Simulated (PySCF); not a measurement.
# Oscillator strengths, rates and cross-sections

Compound: C4H8O3S.
Structure used (GFN2-xTB), in Å, numbered top down from 1:
```xyz
16
C4H8O3S angstrom
C     -2.619    0.667   -0.108
S     -0.824    0.709   -0.577
O     -0.670   -0.323   -1.602
C     -0.247   -0.114    1.003
C      1.028   -0.860    0.665
C      2.054    0.094    0.114
O      1.825    1.233   -0.197
O      3.260   -0.464   -0.006
H     -2.750    1.206    0.823
H     -2.948   -0.361   -0.018
H     -3.175    1.158   -0.900
H     -0.074    0.684    1.721
H     -1.011   -0.796    1.365
H      1.444   -1.405    1.513
H      0.814   -1.580   -0.133
H      3.886    0.161   -0.406
```

Computed, not measured: TDDFT CAM-B3LYP/def2-SVPD, vertical, gas phase, core orbitals frozen in the response (PySCF).

Computed singlets with f of 0.002 or more:

| state | ν̃ (cm⁻¹) | f |
| --- | --- | --- |
| S2 | 48470 | 0.022 |
| S3 | 49510 | 0.072 |
| S4 | 52490 | 0.011 |
| S5 | 53070 | 0.0059 |
| S6 | 56410 | 0.098 |
| S7 | 57100 | 0.0053 |
| S8 | 57640 | 0.0043 |

Problem. Give A, τ, |μ| and ∫σ dE for each state.

Solution. A / s⁻¹ = 0.6670 f (ν̃ / cm⁻¹)² and τ = 1/A in vacuum; |μ| follows from f = (2/3) ΔE |μ|² (atomic units, 1 au = 2.5417 D); ∫σ dE = 109.76 f Mb·eV.

| state | A (s⁻¹) | τ | \|μ\| (D) | ∫σ dE (Mb·eV) |
| --- | --- | --- | --- | --- |
| S2 | 3.5×10⁷ | 29 ns | 0.99 | 2.4 |
| S3 | 1.2×10⁸ | 8.5 ns | 1.76 | 7.9 |
| S4 | 2.0×10⁷ | 49 ns | 0.67 | 1.2 |
| S5 | 1.1×10⁷ | 90 ns | 0.49 | 0.65 |
| S6 | 2.1×10⁸ | 4.8 ns | 1.93 | 11 |
| S7 | 1.2×10⁷ | 86 ns | 0.45 | 0.59 |
| S8 | 9.5×10⁶ | 110 ns | 0.40 | 0.47 |

Leading configurations: S2 H→L+4 (39%); S3 H→L+2 (26%); S4 H→L+2 (45%); S5 H-2→L+1 (39%); S6 H→L+3 (29%); S7 H→L (17%); S8 H-1→L+4 (20%) (H = HOMO, L = LUMO).

Only emission to the ground state at the vertical energy is counted.

Problem. By what factor does the largest A in the list exceed the smallest?

Solution. S6 has 22 times the rate of S8.

Problem. What is the integrated cross-section of all computed states together?

Solution. Σf = 0.221 over S1 to S8, so 109.76 × Σf ≈ 24.3 Mb·eV.

Problem. Suppose S2 emitted 0.3 eV lower with the same transition dipole. How would A change?

Solution. At fixed |μ|, A goes as the cube of the energy: (5.71/6.01)³ = 0.86, which makes τ about 33 ns.

One conformer stands for the species.

Timing: the TDDFT CAM-B3LYP/def2-SVPD run behind this (16 atoms in its input) took 62 s on one thread of Arm Neoverse V1, with a peak memory of 1.1 GiB. The host was shared, so the time is rough.
